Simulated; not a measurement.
Values are calculated unless marked as measured or tabulated.
Species: Rh18+. Configuration: [Ar] 3d8.75 4p0.25 (fractional occupations, a model configuration).

Level of theory: Dirac Kohn-Sham, BLYP, spin-unpolarised, spherical densities, point nucleus; open shells fill j = l - 1/2 first (a radial shooting solver on a logarithmic mesh with Libxc functionals).

Energy parts (hartree):
| part | energy |
|---|---|
| total | -4644.57071 |
| kinetic | 4847.72227 |
| electron-nucleus | -10720.81105 |
| Hartree | 1351.23815 |
| exchange-correlation | -122.72008 |

Orbitals (lengths in bohr, moments of r in powers of bohr; r(90%) holds 90 % of the orbital's charge):
orbital	occ.	eigenvalue (hartree)	r(90%)	<r>
1s1/2	2	-865.4566	0.0585	0.03262
2s1/2	2	-141.3883	0.219	0.1413
2p1/2	2	-132.3910	0.196	0.1200
2p3/2	4	-127.0539	0.203	0.1249
3s1/2	2	-39.28412	0.561	0.3817
3p1/2	2	-35.77692	0.559	0.3722
3p3/2	4	-34.80157	0.572	0.3820
3d3/2	4	-28.68291	0.551	0.3506
3d5/2	4.75	-28.48355	0.555	0.3536
4s1/2	0	-17.22501	1.16	0.8155
4p1/2	0.25	-15.92881	1.19	0.8317
4p3/2	0	-15.66312	1.21	0.8463
4d3/2	0	-13.52852	1.27	0.8709
4d5/2	0	-13.47595	1.27	0.8749

The highest occupied level is 4p1/2 at -433.45 eV. The configuration is held as typed, so some empty levels lie below it. The density falls to 0.001 e/bohr^3 at r = 1.48 bohr.

Cost: the calculation behind this took 0.13 s of wall time on one thread (processor not recorded).
